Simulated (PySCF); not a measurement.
Lowest empty level (eV) of eight silicon and germanium compounds: PBE beside M06-2X, computed with PySCF for isolated molecules in the bases named; differences from unrounded values. The eight are the first of their class met in an unordered collection, after screening for sound electronic states; none was chosen by its value. Each molecule has one DFT geometry for both levels.

| molecule | basis | M06-2X | PBE | difference |
|---|---|---|---|---|
| F2H5NOSi2, SMILES [SiH2](O[SiH](F)F)N | def2-TZVP | 1.10 | -0.37 | -1.47 |
| C4H10Si2, SMILES C=C[Si@H]1CC[SiH2]1 | def2-TZVP | 0.13 | ___ | ___ |
| C₄H₁₁NSi, SMILES C[Si@@H](/C=C/C)N | def2-TZVP | 0.89 | -0.95 | -1.84 |
| CH4FNOSi2, SMILES F[Si@H]1N=CO[SiH2]1 | def2-TZVP | -0.28 | -2.17 | -1.89 |
| C2H5FO2Si, SMILES FC1([SiH3])OCO1 | def2-TZVP | 1.08 | -0.58 | -1.65 |
| Si(AsH2)(OH)3 (AsH5O3Si), SMILES [Si](O)(O)([AsH2])O | def2-TZVP | 0.92 | ___ | ___ |
| Cl₂H₆Si₃, SMILES [SiH3][SiH2][SiH](Cl)Cl | def2-TZVP | 0.05 | -1.59 | -1.64 |
| disilinane (C₄H₁₂Si₂), SMILES C1CC[SiH2][SiH2]C1 | def2-TZVP | 0.97 | ___ | ___ |

Some entries are withheld; supply them. (Estimate from the structure and the level; the computed values follow.)


- Si(AsH2)(OH)3 (AsH5O3Si), SMILES [Si](O)(O)([AsH2])O, PBE: -0.57
- Si(AsH2)(OH)3 (AsH5O3Si), SMILES [Si](O)(O)([AsH2])O, difference: -1.49
- C4H10Si2, SMILES C=C[Si@H]1CC[SiH2]1, PBE: -1.68
- C4H10Si2, SMILES C=C[Si@H]1CC[SiH2]1, difference: -1.81
- disilinane (C₄H₁₂Si₂), SMILES C1CC[SiH2][SiH2]C1, PBE: -0.54
- disilinane (C₄H₁₂Si₂), SMILES C1CC[SiH2][SiH2]C1, difference: -1.51

PBE lies below M06-2X in 8 and above it in 0 of the eight; the mean signed difference is -1.66 and the largest -1.89 eV.
